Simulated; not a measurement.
All-electron atom: Ce II in [Xe] 4f1 5d2 (the NIST ground configuration). Calculated with a radial shooting solver on a logarithmic mesh with Libxc functionals: Dirac Kohn-Sham, BLYP, spin-unpolarised, spherical densities, finite nucleus; open shells fill j = l - 1/2 first; Fermi nuclear charge, rms radius 4.8771 fm.

Spin-orbit splittings of the eigenvalues, e(l+1/2) - e(l-1/2), with zeta = 2 splitting/(2l+1) and mean radii in bohr:

2p: occ. 6; splitting (eV) 446.8; zeta (eV) 297.9; <r> j=l-1/2 0.08794; <r> j=l+1/2 0.09414
3p: occ. 6; splitting (eV) 87.77; zeta (eV) 58.52; <r> j=l-1/2 0.2681; <r> j=l+1/2 0.2803
3d: occ. 10; splitting (eV) 18.85; zeta (eV) 7.541; <r> j=l-1/2 0.2514; <r> j=l+1/2 0.2552
4p: occ. 6; splitting (eV) 18.88; zeta (eV) 12.59; <r> j=l-1/2 0.6561; <r> j=l+1/2 0.6834
4d: occ. 10; splitting (eV) 3.307; zeta (eV) 1.323; <r> j=l-1/2 0.7389; <r> j=l+1/2 0.7486
4f: occ. 1; splitting (eV) 0.3292; zeta (eV) 0.09407; <r> j=l-1/2 1.110; <r> j=l+1/2 1.123
5p: occ. 6; splitting (eV) 2.722; zeta (eV) 1.814; <r> j=l-1/2 1.714; <r> j=l+1/2 1.799
5d: occ. 2; splitting (eV) 0.2001; zeta (eV) 0.08006; <r> j=l-1/2 2.857; <r> j=l+1/2 2.914

Timing: the run behind this took 0.19 s of wall time on one thread (processor not recorded).
